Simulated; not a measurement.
Lr+, 102 electrons, occupied as [Xe] 4f14 5d10 5f14 6s1 6p6 7s2 7p1 (not the ground configuration).

Method: scalar-relativistic Kohn-Sham, PBE, spin-polarised, spherical densities, finite nucleus; open shells are filled with parallel spins first (spin-orbit coupling, left out, can overturn this in heavy ions); Fermi nuclear charge, rms radius 5.95 fm (estimated from 0.836 A^(1/3) + 0.57 fm); computed with a radial shooting solver on a logarithmic mesh with Libxc functionals.

Energy parts (Ry):
total: -74978.1456
kinetic: 93199.6064
electron-nucleus: -194331.4075
Hartree: 27316.3641
exchange-correlation: -1162.7086

Orbitals (lengths in bohr, moments of r in powers of bohr; <r^-3> diverges for s and p1/2):
| orbital | occ. | eigenvalue (Ry) | <r> | <r^2> | <r^-3> | <1/r> |
|---|---|---|---|---|---|---|
| 1s up | 1 | -11301.50 | 0.01143 | 0.0001869 | - | 153.0 |
| 1s down | 1 | -11301.49 | 0.01143 | 0.0001869 | - | 153.0 |
| 2s up | 1 | -2212.329 | 0.04790 | 0.002748 | - | 36.15 |
| 2s down | 1 | -2212.324 | 0.04790 | 0.002748 | - | 36.15 |
| 2p up | 3 | -1752.687 | 0.04633 | 0.002640 | 78120 | 27.99 |
| 2p down | 3 | -1752.682 | 0.04633 | 0.002640 | 78120 | 27.99 |
| 3s up | 1 | -578.8300 | 0.1241 | 0.01768 | - | 13.14 |
| 3s down | 1 | -578.8257 | 0.1241 | 0.01768 | - | 13.14 |
| 3p up | 3 | -454.3745 | 0.1312 | 0.01999 | 19830 | 10.90 |
| 3p down | 3 | -454.3702 | 0.1312 | 0.01999 | 19830 | 10.90 |
| 3d up | 5 | -364.8297 | 0.1201 | 0.01685 | 1956 | 9.952 |
| 3d down | 5 | -364.8254 | 0.1201 | 0.01685 | 1956 | 9.952 |
| 4s up | 1 | -157.6062 | 0.2658 | 0.07974 | - | 5.761 |
| 4s down | 1 | -157.5995 | 0.2658 | 0.07974 | - | 5.761 |
| 4p up | 3 | -117.1585 | 0.2917 | 0.09656 | 5529 | 4.888 |
| 4p down | 3 | -117.1510 | 0.2917 | 0.09656 | 5529 | 4.889 |
| 4d up | 5 | -83.02511 | 0.3012 | 0.1042 | 507.7 | 4.402 |
| 4d down | 5 | -83.01678 | 0.3012 | 0.1042 | 507.7 | 4.402 |
| 4f up | 7 | -49.17951 | 0.2897 | 0.09722 | 117.9 | 4.060 |
| 4f down | 7 | -49.17158 | 0.2897 | 0.09721 | 117.9 | 4.060 |
| 5s up | 1 | -37.76697 | 0.5354 | 0.3205 | - | 2.684 |
| 5s down | 1 | -37.75484 | 0.5354 | 0.3204 | - | 2.684 |
| 5p up | 3 | -24.68292 | 0.6105 | 0.4183 | 1462 | 2.259 |
| 5p down | 3 | -24.66971 | 0.6103 | 0.4180 | 1463 | 2.259 |
| 5d up | 5 | -12.83066 | 0.7020 | 0.5593 | 113.7 | 1.902 |
| 5d down | 5 | -12.80848 | 0.7012 | 0.5581 | 113.9 | 1.904 |
| 5f up | 7 | -2.05059 | 0.9675 | 1.125 | 15.09 | 1.365 |
| 5f down | 7 | -2.00907 | 0.9663 | 1.124 | 15.17 | 1.368 |
| 6s up | 1 | -6.36611 | 1.162 | 1.508 | - | 1.148 |
| 6s down | 0 | -6.30201 | 1.164 | 1.511 | - | 1.147 |
| 6p up | 3 | -3.27475 | 1.464 | 2.410 | 232.4 | 0.8840 |
| 6p down | 3 | -3.22293 | 1.469 | 2.426 | 229.8 | 0.8804 |
| 6d up | 0 | -0.88546 | 2.340 | 6.378 | 8.099 | 0.5448 |
| 6d down | 0 | -0.84936 | 2.324 | 6.272 | 8.089 | 0.5470 |
| 7s up | 1 | -1.04949 | 2.988 | 9.981 | - | 0.4194 |
| 7s down | 1 | -1.00640 | 2.963 | 9.824 | - | 0.4245 |
| 7p up | 1 | -0.57380 | 4.059 | 18.44 | 24.15 | 0.3045 |
| 7p down | 0 | -0.51888 | 4.075 | 18.62 | 24.50 | 0.3044 |

The highest occupied level is 7p up at -7.807 eV. The configuration is held as typed, so some empty levels lie below it. The electron density at the nucleus is 1.781e+07 e/bohr^3 (large components only). The density falls to 0.001 e/bohr^3 at r = 4.95 bohr. Spin moment in Bohr magnetons: 2.

Time and hardware: the calculation behind this took 0.41 s (wall time) on one thread (processor not recorded).
